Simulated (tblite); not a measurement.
Species: C9H10N2.
Bonds: C1–C2 (triple), C2–C3, C3–C4 (aromatic), C4–C5 (aromatic), C5–N6 (aromatic), N6–N7 (aromatic), N7–C8 (aromatic), C8–C9, C9–C10, C9–C11, C3–C8 (aromatic). Hydrogens: H12 on C1; H13 on C4; H14 on C5; H15 on C9; H16, H17, H18 on C10; H19, H20, H21 on C11.

Structure optimised with GFN2-xTB, isolated species.

(1) What internal coordinates does the optimisation give?

Answers

(1) 
| bond | length (Å) | order |
| --- | --- | --- |
| C1≡C2 | 1.201 | triple |
| C2–C3 | 1.413 | single |
| C3–C4 | 1.389 | aromatic |
| C4–C5 | 1.391 | aromatic |
| C5–N6 | 1.318 | aromatic |
| N6–N7 | 1.300 | aromatic |
| N7–C8 | 1.318 | aromatic |
| C8–C9 | 1.504 | single |
| C9–C10, C9–C11 | 1.529 | single |
| C3–C8 | 1.415 | aromatic |
| C1–H12 | 1.049 | single |
| C4–H13 | 1.080 | single |
| C5–H14 | 1.081 | single |
| C9–H15 | 1.097 | single |
| C10–H16 and 5 like bonds | 1.087 | single |

Bonds in one row agree within 0.01 Å and their mean is given. Orders are formal, as drawn. A selection of angles:
| angle | degrees |
| --- | --- |
| C1–C2–C3 | 179.3 |
| C2–C3–C4 | 121.4 |
| C2–C3–C8 | 121.8 |
| C4–C3–C8 | 116.8 |
| C3–C4–C5 | 117.1 |
| C4–C5–N6 | 122.8 |
| C5–N6–N7 | 120.3 |
| N6–N7–C8 | 121.9 |
| N7–C8–C9 | 117.7 |
| C3–C8–N7 | 121.2 |
| C3–C8–C9 | 121.1 |
| C8–C9–C10 | 108.4 |
| C8–C9–C11 | 111.3 |
| C10–C9–C11 | 110.7 |

Dihedral angles: N7–C8–C9–C10 -94° (anticlinal). The mirror-image conformer, all signs reversed, is as good.

Of the pairs four or more bonds apart, C2···H15 is among the closest relative to their van der Waals radii: 2.57 Å, 89 % of the sum of Bondi's values. N6 (pyridine-type nitrogen) is bent (angle 120.3°). The 6-membered ring C3–C4–C5–N6–N7–C8 has internal angles of 116.8° to 122.8°; it is planar, 0.00 Å rms from its mean plane, widest ring torsion 1°. The C–C distances run from 1.201 Å (C1≡C2, drawn triple) to 1.533 Å (C9–C10, drawn single), a spread of 0.332 Å.

Point group: C1 (no symmetry element, even within 0.4 Å). Its GFN2-xTB frequencies are all real (lowest 33 cm⁻¹). One conformer, not necessarily the lowest. 2 starts were optimised and ended at 0.00 and 0.03 kcal/mol (GFN2-xTB); the lowest of these is shown.

All values are computed, not measured.

Wall-clock times with 21 atoms in the input: GFN2-xTB geometry optimisation, 0.68 s; GFN2-xTB harmonic vibrations run, 0.98 s. They ran on one thread of Intel Xeon Platinum 8488C. This isn't a like-for-like benchmark. The hosts were shared, so the times are rough.
